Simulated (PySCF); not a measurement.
Changes within a family of molecules, several properties at once.

PySCF, PBE0/def2-SVPD, density fitting, gas phase; each molecule at its own PBE0-D3(BJ)/def2-SVP geometry, one conformer. Singlet excitations by full TDDFT with frozen cores, triplets by Tamm–Dancoff TDDFT and ionisation energies by ΔSCF, from the lowest of the holes tried. 

Torsions of the conformers computed, which needn't be the lowest (atom-mapped SMILES):
- `[H]/[N:1]=[CH:2]/[Ga@@H-:3]1[O:4][CH:5]=[CH:6][CH:7]=[O+:8]1`: N1–C2–Ga3–O4 49°
- `[CH:1]1=[CH:2][O:3][Ga@@H-:4]([CH:5]2[CH2:6][CH2:7]2)[O+:8]=[CH:9]1`: O3–Ga4–C5–C6 47°
- `[CH3:1][O:2][CH2:3][Ga@@H-:4]1[O:5][CH:6]=[CH:7][CH:8]=[O+:9]1`: C1–O2–C3–Ga4 179°, O2–C3–Ga4–O5 48°
- `[F:1][CH2:2][Ga@@H-:3]1[O:4][CH:5]=[CH:6][CH:7]=[O+:8]1`: F1–C2–Ga3–O4 48°
- `[CH3:1][N:2]([CH3:3])[Ga@H-:4]1[O:5][CH:6]=[CH:7][CH:8]=[O+:9]1`: C1–N2–Ga4–O5 -47°
- `[Cl:1][CH2:2][Ga@@H-:3]1[O:4][CH:5]=[CH:6][CH:7]=[O+:8]1`: Cl1–C2–Ga3–O4 -73°
- `[CH3:1][CH:2]([CH3:3])[O:4][Ga@H-:5]1[O:6][CH:7]=[CH:8][CH:9]=[O+:10]1`: C1–C2–O4–Ga5 -62°, C2–O4–Ga5–O6 122°

Reference: `[H]/N=[CH]/[Ga@@H-]1[O]C=CC=[O+]1`, with HOMO energy -6.66 eV, LUMO energy -2.05 eV, lowest singlet excitation 3.57 eV, lowest triplet excitation 2.84 eV, mean polarisability 87.3 au, dipole moment 1.27 D and vertical ionisation energy 8.51 eV.

Changes against it:

```tsv
molecule	Δ HOMO energy (eV)	Δ LUMO energy (eV)	Δ lowest singlet excitation (eV)	Δ lowest triplet excitation (eV)	Δ mean polarisability (au)	Δ dipole moment (D)	Δ vertical ionisation energy (eV)
F[CH2][Ga@@H-]1[O]C=CC=[O+]1	-0.51	-0.13	+0.53	+0.04	-5.3	+0.62	+0.44
C[N](C)[Ga@H-]1[O]C=CC=[O+]1	+0.92	-0.08	-0.86	-0.23	+17.1	+1.51	-0.95
Cl[CH2][Ga@@H-]1[O]C=CC=[O+]1	-0.58	-0.30	+0.44	+0.06	+7.6	+3.14	+0.43
CC(C)[O][Ga@H-]1[O]C=CC=[O+]1	-0.65	-0.15	+0.54	+0.15	+22.2	+1.10	+0.47
```

Rows whose labels were lost:

```csv
row,Δ HOMO energy (eV),Δ LUMO energy (eV),Δ lowest singlet excitation (eV),Δ lowest triplet excitation (eV),Δ mean polarisability (au),Δ dipole moment (D),Δ vertical ionisation energy (eV)
P,-0.42,-0.05,+0.50,+0.05,+13.4,+1.23,+0.24
Q,-0.33,+0.07,+0.55,+0.04,+11.7,+0.77,+0.17
```

**Question.** Which row belongs to which of `C1=C[O][Ga@@H-]([CH]2CC2)[O+]=C1` and `CO[CH2][Ga@@H-]1[O]C=CC=[O+]1`?

**Answer.** P = `C1=C[O][Ga@@H-]([CH]2CC2)[O+]=C1` and Q = `CO[CH2][Ga@@H-]1[O]C=CC=[O+]1`. P and Q are told apart most clearly by the dipole moment (+1.23 against +0.77 D).

**Question.** Which row has the smallest HOMO–LUMO gap and which the largest, and does the HOMO or the LUMO shift more there?

**Answer.** Smallest, counted from the reference: `C[N](C)[Ga@H-]1[O]C=CC=[O+]1`, -1.00 eV (HOMO +0.92, LUMO -0.08), the larger shift being that of the HOMO. Largest: `CC(C)[O][Ga@H-]1[O]C=CC=[O+]1`, +0.50 eV (HOMO -0.65, LUMO -0.15), the larger shift being that of the HOMO.

Timing: 7 timed runs behind this (TDDFT PBE0/def2-SVPD; inputs of 14 to 21 atoms) took 5.3 to 25 min of wall time each (median 9 min), on one thread of various Arm Neoverse and Intel Xeon processors. The hosts were shared with other jobs, which can slow a run.
